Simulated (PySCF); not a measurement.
C7H13NSi: core ionisation energies

Compound: C₇H₁₃NSi.
Numbering: `[CH2:1]=[C:2]([SiH2:3]/[N:4]=[CH:5]\[CH3:6])[CH:7]1[CH2:8][CH2:9]1`

Level of theory: PySCF 2.14.0, delta-SCF UKS SCAN, pcX-2 on the ionised atom, pcseg-1 elsewhere, spin-free X2C. Binding energies are ΔSCF values: E(core-ionised, relaxed orbitals) − E(ground state) at a fixed geometry, referred to the vacuum level.

**Question.** What binding energy does each computed site have?

**Answer.** 
| atom(s) | environment | level | binding energy (eV) | 2p1/2 (eV) | above the level's lowest (eV) | count |
| --- | --- | --- | --- | --- | --- | --- |
| C1 | terminal =CH2 carbon | C 1s | 289.40 | – | 0.00 | 1 |
| C2 | fully substituted alkene carbon | C 1s | 289.72 | – | +0.32 | 1 |
| Si3 | SiH2 silicon | Si 2p3/2 | 106.38 | 107.01 | 0.00 | 1 |
| Si3 | SiH2 silicon | Si 1s | 1846.25 | – | 0.00 | 1 |
| N4 | C=N nitrogen | N 1s | 403.79 | – | 0.00 | 1 |
| C5 | C=N carbon | C 1s | 291.87 | – | +2.47 | 1 |
| C6 | methyl carbon | C 1s | 290.99 | – | +1.59 | 1 |
| C7 | allylic carbon | C 1s | 290.51 | – | +1.11 | 1 |
| C8/C9 | three-membered-ring carbon | C 1s | 290.40 | – | +1.00 | 2 |

The listed C 1s values span 2.47 eV, from C1 (bonded to C (double bond) and 2 H) to C5 (bonded to N (double bond), C and H).

**Question.** What is the C 1s shift of C6 against C8/C9?

**Answer.** 290.99 − 290.40 = +0.59 eV, or +57 kJ/mol.

Topologically equivalent atoms share the value of their first member; where this conformer doesn't relate them by symmetry, their own values could differ. The unrestricted hole states depart most from a pure doublet (⟨S²⟩ = 0.75; over 0.85 named) for C 1s of C2 (0.85) and C 1s of C5 (0.94), which makes these values less certain. Spin–orbit coupling isn't in the SCF: each 2p doublet comes from a relaxed spin-free hole plus a matrix of the shell (mean-field spin–orbit coupling and the ground-state 2p splitting), with 2p3/2 averaged over its two sublevels. 2p1/2 minus 2p3/2 (ligand field included): Si 0.62 eV. The structure is a single PBE0-D3(BJ)/def2-SVP conformer in the gas phase; no vibrational or solvent corrections.

Conformer computed: `[CH2:1]=[C:2]([SiH2:3]/[N:4]=[CH:5]\[CH3:6])[CH:7]1[CH2:8][CH2:9]1`: C1–C2–Si3–N4 11°, C2–Si3–N4–C5 144°, C1–C2–C7–C8 155°.

Time and hardware: the PySCF run behind this (22 atoms in its input) took 3.2 min on one thread of Arm Neoverse V2, with a peak memory of 0.84 GiB. The host was shared, so the time is rough.
